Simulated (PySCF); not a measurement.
ClGa (SMILES [Cl][Ga]), singlet, at a GFN2-xTB geometry (such geometries of metal compounds can be far from the true shape); PBE0/def2-SVPD, IEF-PCM(tetrahydrofuran) (PySCF).

Input for PySCF:
```python
from pyscf import gto, scf, dft, solvent

mol = gto.Mole()
mol.atom = '''
    Ga   -0.000000   -0.000000   -0.768265
    Cl    0.000000    0.000000    1.400953
'''
mol.basis = 'def2-svpd'
mol.charge = 0
mol.spin = 0
mol.verbose = 4
mol.build()

mf = dft.RKS(mol)
mf.xc = 'pbe0'
mf = mf.PCM()
mf.with_solvent.method = 'IEF-PCM'
mf.with_solvent.eps = 7.4257
mf.with_solvent.lebedev_order = 11
mf.kernel()
```

Output, abridged:

```
PySCF version 2.14.0

[INPUT] verbose = 4
[INPUT] num. atoms = 2
[INPUT] num. electrons = 48
[INPUT] charge = 0
[INPUT] spin (= nelec alpha-beta = 2S) = 0
[INPUT] symmetry False subgroup None
[INPUT] Mole.unit = angstrom
[INPUT] Symbol           X                Y                Z      unit          X                Y                Z       unit  Magmom
[INPUT]  1 Ga     0.000000000000   0.000000000000  -0.768265000000 AA    0.000000000000   0.000000000000  -1.451810441089 Bohr   0.0
[INPUT]  2 Cl     0.000000000000   0.000000000000   1.400953000000 AA    0.000000000000   0.000000000000   2.647417483388 Bohr   0.0

nuclear repulsion = 128.560794790952
number of shells = 25
number of NR pGTOs = 125
number of NR cGTOs = 65
basis = def2-svpd
ecp = {}

******** <class 'pyscf.solvent._attach_solvent.PCMRKS'> ********
method = PCMRKS
initial guess = minao
damping factor = 0
level_shift factor = 0
DIIS = <class 'pyscf.scf.diis.CDIIS'>
diis_start_cycle = 1
diis_space = 8
diis_damp = 0
SCF conv_tol = 1e-09
SCF conv_tol_grad = None
SCF max_cycles = 50
direct_scf = True
direct_scf_tol = 1e-13
XC library pyscf.dft.libxc version 7.1.2
    S. Lehtola, C. Steigemann, M. J. T. Oliveira, and M. A. L. Marques,  SoftwareX 7, 1–5 (2018)
XC functionals = pbe0
    C. Adamo and V. Barone,  J. Chem. Phys. 110, 6158 (1999)
    M. Ernzerhof and G. E. Scuseria,  J. Chem. Phys. 110, 5029 (1999)
radial grids:
    Treutler-Ahlrichs [JCP 102, 346 (1995); DOI:10.1063/1.469408] (M4) radial grids

becke partition: Becke, JCP 88, 2547 (1988); DOI:10.1063/1.454033
pruning grids: <function nwchem_prune>
grids dens level: 3
symmetrized grids: False
atomic radii adjust function: <function treutler_atomic_radii_adjust>
small_rho_cutoff = 0
******** <class 'pyscf.solvent.pcm.PCM'> (In testing) ********

WARN: PCM is an experimental feature. It is still in testing.
Features and APIs may be changed in the future.

lebedev_order = 11 (50 grids per sphere)
eps = 7.4257
frozen = False
Set gradient conv threshold to 3.16228e-05
Initial guess from minao.
tot grids = 39784
PCM E_diel = -0.000406163052599185
Solvent Energy = -0.000406163052599185
init E= -2383.78408817871
  HOMO = -0.249481889650249  LUMO = -0.0497978300695226  gap/eV = 5.43368
PCM E_diel = -0.013146165543504
Solvent Energy = -0.013146165543504
cycle= 1 E= -2384.29893703814  delta_E= -0.515  |g|= 0.432  |ddm|=  1.3
  HOMO = -0.259972521270955  LUMO = -0.0568938615025842  gap/eV = 5.52605
PCM E_diel = -0.00184313844186709
Solvent Energy = -0.00184313844186709
cycle= 2 E= -2384.27972805849  delta_E= 0.0192  |g|= 0.56  |ddm|=  1.2
  HOMO = -0.266067039842362  LUMO = -0.0468421230603971  gap/eV = 5.96541
PCM E_diel = -0.00633824236138723
Solvent Energy = -0.00633824236138723
cycle= 3 E= -2384.33503119578  delta_E= -0.0553  |g|= 0.00523  |ddm|= 0.578
  HOMO = -0.265183440751237  LUMO = -0.0454583977066903  gap/eV = 5.97902
PCM E_diel = -0.00634649106023242
Solvent Energy = -0.00634649106023242
cycle= 4 E= -2384.33504266941  delta_E= -1.15e-05  |g|= 0.00196  |ddm|= 0.0173
  HOMO = -0.265084599860422  LUMO = -0.0453999733780088  gap/eV = 5.97792
PCM E_diel = -0.00635044994918301
Solvent Energy = -0.00635044994918301
cycle= 5 E= -2384.33504392866  delta_E= -1.26e-06  |g|= 0.000733  |ddm|= 0.00479
  HOMO = -0.265182005832441  LUMO = -0.0454659884797477  gap/eV = 5.97878
PCM E_diel = -0.00634759653362492
Solvent Energy = -0.00634759653362492
cycle= 6 E= -2384.3350440563  delta_E= -1.28e-07  |g|= 0.000204  |ddm|= 0.00158
  HOMO = -0.265176044240614  LUMO = -0.0454686821193152  gap/eV = 5.97854
PCM E_diel = -0.00634380136370112
Solvent Energy = -0.00634380136370112
cycle= 7 E= -2384.33504406645  delta_E= -1.01e-08  |g|= 2.61e-05  |ddm|= 0.000289
  HOMO = -0.265171232784007  LUMO = -0.0454649549039316  gap/eV = 5.97851
PCM E_diel = -0.00634424025754547
Solvent Energy = -0.00634424025754547
cycle= 8 E= -2384.33504406688  delta_E= -4.34e-10  |g|= 3.11e-06  |ddm|= 9.82e-05
  HOMO = -0.265172241489884  LUMO = -0.0454658192780635  gap/eV = 5.97852
PCM E_diel = -0.00634414905914631
Solvent Energy = -0.00634414905914631
Extra cycle  E= -2384.33504406687  delta_E= 1.23e-11  |g|= 3.84e-06  |ddm|= 9.61e-06
converged SCF energy = -2384.33504406687
```
